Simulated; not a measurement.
Values are calculated unless marked as measured or tabulated.
Effect of the nuclear size on the radium ion Ra73+, [Ne] 3s2 3p3. Code: a radial shooting solver on a logarithmic mesh with Libxc functionals. Model: Dirac Kohn-Sham, BLYP, spin-unpolarised, spherical densities, finite nucleus; open shells fill j = l - 1/2 first; Fermi nuclear charge, rms radius 5.7211 fm. The rms radius is varied about that value; shifts are against it.

rms radius (fm)  total energy shift (eV)  density at nucleus (e/bohr^3)  1s1/2 shift (meV)  2s1/2 shift (meV)  2p1/2 shift (meV)  3s1/2 shift (meV)  3p1/2 shift (meV)  3p3/2 shift (meV)  4s1/2 (empty) shift (meV)
4.8801                             -67.2                      4.799e+06             -26400              -4360               -235              -1180              -80.6               43.1                       -460
5.4694                             -20.7                      4.528e+06              -8130              -1340              -72.5               -364              -24.8               13.2                       -141
5.7211                                 0                      4.425e+06              0.000              0.000              0.000              0.000              0.000              0.000                      0.000
5.9385                              18.2                      4.341e+06               7170               1180               64.1                320               21.9              -11.7                        125
6.8024                              93.9                      4.049e+06              36900               6080                331               1650                113              -60.1                        641

Slopes of the eigenvalues against <r^2> in GHz/fm^2, as finite differences over the two radii next to the reference (eigenvalue slopes, not the field-shift constants of lines): 1s1/2 691000, 2s1/2 114000, 2p1/2 6170, 3s1/2 30900, 3p1/2 2110, 3p3/2 -1130, 4s1/2 (empty) 12000.

Run times: 5 timed runs behind this took 0.08 to 0.09 s of wall time each (median 0.09 s), on one thread (processor not recorded).
